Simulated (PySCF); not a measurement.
Work out the structure from these simulated measurements.

Elements present: C, F, H and Si. Monoisotopic mass: 90.0301 u.

| Quantity | Value |
| --- | --- |
| Dipole | 1.97 D [CAM-B3LYP/def2-SVPD] |
| UV, first state | lowest singlet excitation: 6.15 eV (202 nm, f = 0.007) [TDDFT CAM-B3LYP/def2-SVPD] |
| 1H NMR | chemical shifts (computed TMS as zero) by class: 5.23 (1 H), 3.31 (1 H), 1.15 (1 H), 0.64 (1 H), 0.33 (3 H) ppm [GIAO PBE/pcSseg-2] |
| XPS | Si2p3/2 106.5, C1s 290.1, C1s 290.5, C1s 292.0, F1s 692.0, Si1s 1846.2 eV [ΔSCF SCAN, pcX-2 on the ionised atom, pcseg-1 elsewhere, spin-free X2C, 2p3/2 from a spin–orbit splitting computed afterwards within the 2p shell] |
| Polarisability | 63.6 au [CAM-B3LYP/def2-SVPD] |
| 13C NMR | chemical shifts (computed TMS as zero) by class: 82.2 (1 C), 5.9 (1 C), -12.8 (1 C) ppm [GIAO PBE/pcSseg-2] |
| UV, strongest line | among the 10 lowest singlet transitions: S2 at 6.60 eV (188 nm, f = 0.164) [TDDFT CAM-B3LYP/def2-SVPD] |
| Triplet | lowest triplet excitation (Tamm–Dancoff): 5.24 eV [TDA CAM-B3LYP/def2-SVPD] |
| Valence photoelectron | vertical ionisation energy: 8.99 eV [ΔSCF CAM-B3LYP/def2-SVPD] |
| Rotational structure | rotational constants A, B, C: 5.964, 3.042, 2.438 GHz [PBE0-D3(BJ)/def2-SVP] |

Electronic properties: PySCF, gas phase, density fitting. Levels stand in brackets. Isolated species at its PBE0-D3(BJ)/def2-SVP geometry, gas phase. NMR classes are plain means over equivalent atoms (diastereotopic ones count apart unless rotation or inversion swaps them), as if these changed places fast.

Question: Which formula fits the mass and the elements?

Answer: C3H7FSi (calculated 90.0301). No other formula that holds each of these elements comes within 0.0003 u with a fitting electron parity and a possible valence count.

Question: Give a SMILES that accounts for the data.

Answer: Numbering: `[CH3:1][Si@@H:2]1[CH2:3][C@@H:4]1[F:5]`. Its formula, C3H7FSi, gives 1 degree of unsaturation: 1 ring and 0 π bonds in the structure found. 3 carbons fall into 3 classes; from least to most shielded: sp3 C–F carbon [C4] (82.2 ppm), ring sp3 carbon bound to silicon [C3] (5.9 ppm), Si-methyl carbon [C1] (-12.8 ppm). Hydrogen classes from least to most shielded: 1 H on an sp3 C–F carbon, C4 (5.23 ppm), 1 H on an SiH silicon, Si2 (3.31 ppm), 1 H on an sp3 carbon bound to silicon, C3 (1.15 ppm), 1 H on an sp3 carbon bound to silicon, C3 (0.64 ppm), 3 H on an Si-methyl carbon, C1 (0.33 ppm, a mean of values up to 0.6 ppm apart in this geometry). The core levels belong to: Si2p3/2 106.5 eV, SiH silicon [Si2]; C1s 290.1 eV, sp3 carbon bound to silicon [C3]; C1s 290.5 eV, Si-methyl carbon [C1]; C1s 292.0 eV, sp3 C–F carbon [C4]; F1s 692.0 eV, alkyl fluorine [F5]; Si1s 1846.2 eV, SiH silicon [Si2]. The first electron is taken from the HOMO, whose largest Löwdin shares are 0.27 on the sp3 C–F carbon, 0.26 on the SiH silicon, 0.19 on the sp3 carbon bound to silicon and 0.11 on the alkyl fluorine. The optimised geometry has point group C1 and is an asymmetric top. Structure: `C[Si@@H]1C[C@@H]1F`. Computed isomers that give other values at the same levels: `F[SiH]1CCC1` (13C chemical shifts (computed TMS as zero) by class: 24.3 (2 C), 14.3 (1 C) ppm); `F[C@H]1CC[SiH2]1` (13C chemical shifts (computed TMS as zero) by class: 91.4 (1 C), 37.4 (1 C), -1.3 (1 C) ppm); `C[C@@H]1[SiH2][C@@H]1F` (13C chemical shifts (computed TMS as zero) by class: 84.8 (1 C), 14.4 (1 C), 11.5 (1 C) ppm). The assignments are read from this structure; whether some other isomer fits the data as well wasn't checked. The mirror image fits equally.

Run times: 7 timed runs behind this (inputs of 12 atoms) took 27 to 50 s of wall time each (median 45 s), on one thread (processor not recorded). Among them: PBE0-D3(BJ)/def2-SVP geometry optimisation, 27 s; TDDFT CAM-B3LYP/def2-SVPD, 36 s; PBE/pcSseg-2 NMR shielding (4 runs), 36 to 48 s each. The times give a sense of scale, and aren't a controlled comparison.
